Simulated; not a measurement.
The sulfur ion S15+, configuration 1s1.

Calculated with a radial shooting solver on a logarithmic mesh with Libxc functionals: scalar-relativistic Kohn-Sham, PBE, spin-polarised, spherical densities, finite nucleus; open shells are filled with parallel spins first; Fermi nuclear charge, rms radius 3.2611 fm.

Energy parts (hartree):
part                      energy
total                 -128.34271
kinetic                129.22175
electron-nucleus      -257.66001
Hartree                  5.01894
exchange-correlation    -4.92339

Orbitals (lengths in bohr, moments of r in powers of bohr):
[
 {"orbital": "1s up", "occ.": "1", "eigenvalue (hartree)": "-124.6761", "<r^4>": "0.0003438", "<r^2>": "0.01168", "<r>": "0.09349"}
]

The highest occupied level is 1s up at -3392.6 eV. The electron density at the nucleus is 1445 e/bohr^3 (large components only). The density falls to 0.001 e/bohr^3 at r = 0.44 bohr. For comparison, the ionisation energy in NIST's Atomic Spectra Database is 3494.2 eV (theoretical). In exact Kohn-Sham theory the highest level is minus the ionisation energy, but local and semilocal functionals leave it too shallow, through self-interaction and a potential that decays too fast; potentials with the right tail come closer. The spin density at the nucleus is 1445 e/bohr^3 (1s 1445).

The calculation behind this needed 0.02 s (wall time) on one thread (processor not recorded).
